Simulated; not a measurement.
Reactions of `[CH3][Ga]([Cl])[C]#N`.

Program: an electronic-structure code. Geometries: PBE0-D4/def2-TZVP. ΔE: electronic, gas phase. CCSD(T)/CBS is the MP2 limit (def2-TZVPP, def2-QZVPP) plus CCSD(T) − MP2 in def2-TZVPP, frozen cores. This one scheme is used for every species, atoms too. Functionals use def2-TZVPP. No spin–orbit coupling; open shells (•) take unrestricted orbitals. Spin–orbit coupling would lower the free atoms: a little for C, Cl; clearly for Ga. Elements past krypton have def2 core potentials. Bonds to Ga, I are less sure, by a few kJ/mol each and by 10 to 20 or more in all where they break to atoms, as the def2 sets lack core-valence functions. Scalar relativity is left out up to krypton. One conformer a species, not always the lowest.

```
                                                                 reaction  ωB97X-V (kJ/mol)  B2PLYP (kJ/mol)
`[CH3][Ga]([Cl])[C]#N` + `c1ccccc1` → `[CH3][Ga]([Cl])[c]1ccccc1` + `C#N`                45               46
                    `[CH3][Ga]([Cl])[C]#N` → 2 C• + Cl• + Ga• + 3 H• + N•              3094             3058
                     `[CH3][Ga]([Cl])[C]#N` + H₂ → `N#[C][GaH][Cl]` + CH₄               -26              -27
             `[CH3][Ga]([Cl])[C]#N` + CH₄ → `[CH3][Ga]([CH3])[C]#N` + HCl               134              137
               `[CH3][Ga]([Cl])[C]#N` + HI → `[CH3][Ga]([Cl])[I]` + `C#N`               -88              -91
```

(1) Give the CCSD(T)/CBS values in the same order. (Best estimate.)

Largest T1 diagnostic: 0.014, for `C#N`.

Answers

(1) The program gave: 36, 3087, -18, 129, -94 kJ/mol.

Wall-clock times of runs on species here (2 to 17 atoms): PBE0-D4/def2-TZVPP single point (11 runs), 0.05 to 11 s each on 2 to 4 threads, plus one NVIDIA H100 GPU for one of the runs; MP2/def2-QZVPP single point (5 runs), 4.1 to 39 s each on 2 to 4 threads, plus one NVIDIA H100 GPU for 3 of the runs. They ran on AMD EPYC 7R13 or Arm Neoverse V1 (where recorded). Some hosts and some GPUs were shared, and the program was a development build.
